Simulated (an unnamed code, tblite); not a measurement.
Cost and result up the ladder for WO2Br2 (WBr2O2) (5 atoms). Total charge 0; singlet. Geometry: B3LYP-D4/def2-SVP.

```
atom   x (Å)   y (Å)   z (Å)
  W1   0.036  -0.003  -0.117
  O2   1.279  -0.967  -0.775
  O3  -0.606   0.912  -1.403
 Br4   0.992   1.506   1.527
 Br5  -1.702  -1.448   0.769
```

The unnamed code on 4 threads of Arm Neoverse V1 on a shared host; xTB runs through tblite. Times are rough, summed over both states, and most runs start from the orbitals of an earlier one. PBE0-D4/def2-TZVP serves as the yardstick here, not as an exact answer. The other state is a triplet.

In the def2 sets W takes a core potential; there is no spin–orbit coupling. The xTB rows come from tblite. HOMO above LUMO, or a gap near zero within one spin, warns that the state may not be the lowest or that an electron is smeared out.

xTB has no spin-polarisation term.

| level | functions | wall time |
| --- | --- | --- |
| GFN1-xTB | 35 | – |
| GFN2-xTB | 35 | – |
| PBE-D4/def2-TZVP | 198 | 16 s |
| PBE0-D4/def2-TZVP (with forces) | 198 | 44 s |

(1) Estimate what each level gives for the vertical triplet (eV).

Answers

(1) 
```
                          level  vertical triplet (eV)  difference from PBE0-D4/def2-TZVP (eV)                                  remarks
                       GFN1-xTB                   4.47                                    0.62                                        –
                       GFN2-xTB                   3.84                                   -0.01                                        –
               PBE-D4/def2-TZVP                   3.80                                   -0.05  gap within one spin near zero (triplet)
PBE0-D4/def2-TZVP (with forces)                   3.85                                    0.00                                        –
```
